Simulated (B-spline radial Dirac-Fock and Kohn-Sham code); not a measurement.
**Electron momentum distribution of Sg⁷⁷⁺: Compton profiles**

System: seaborgium as Sg⁷⁷⁺ in the configuration 1s2 2s2 2p6 3s2 3p6 3d10 4s1 (predicted ground configuration).

These are calculated numbers from a radial finite-basis atomic code; the model is the impulse approximation on configuration-average Dirac-Fock orbitals. pz is in atomic units of momentum; subshell profiles are per electron, for a selection of subshells; open shells are spread over both j values by their weights.

```tsv
pz	J total	J 2p1/2	J 3s1/2	J 3d5/2	J 4s1/2
0	0.6660	0.00992	0.0454	0.0203	0.0756
0.8	0.6637	0.00992	0.0451	0.0203	0.0740
1	0.6625	0.00992	0.0450	0.0203	0.0731
1.2	0.6609	0.00992	0.0448	0.0203	0.0720
1.4	0.6591	0.00992	0.0445	0.0203	0.0707
1.6	0.6571	0.00992	0.0443	0.0203	0.0692
1.8	0.6548	0.00992	0.0440	0.0203	0.0676
2	0.6523	0.00992	0.0436	0.0203	0.0659
2.5	0.6451	0.00992	0.0426	0.0203	0.0610
3	0.6368	0.00992	0.0415	0.0203	0.0556
4	0.6180	0.00992	0.0386	0.0203	0.0440
5	0.5976	0.00992	0.0353	0.0203	0.0330
7	0.5567	0.00991	0.0278	0.0203	0.0175
10	0.4971	0.00986	0.0170	0.0198	0.0108
15	0.3840	0.00966	0.00633	0.0173	0.00881
20	0.2723	0.00922	0.00372	0.0129	0.00328
30	0.1347	0.00767	0.00320	0.00493	0.00123
40	0.07183	0.00572	0.00154	0.00154	0.000773
60	0.02562	0.00266	0.000183	0.000154	8.51e-05
100	0.006818	0.000547	0.000101	3.80e-06	3.52e-05
```

J(0) = 0.6660. The 3d5/2 subshell gives the largest part, 18 %.

Mean momentum ⟨p⟩ by subshell (a.u.): 1s1/2 152, 2s1/2 53.7, 2p1/2 68.7, 2p3/2 49.1, 3s1/2 26.3, 3p1/2 31.1, 3p3/2 25.5, 3d3/2 30.3, 3d5/2 28.9, 4s1/2 16.4.
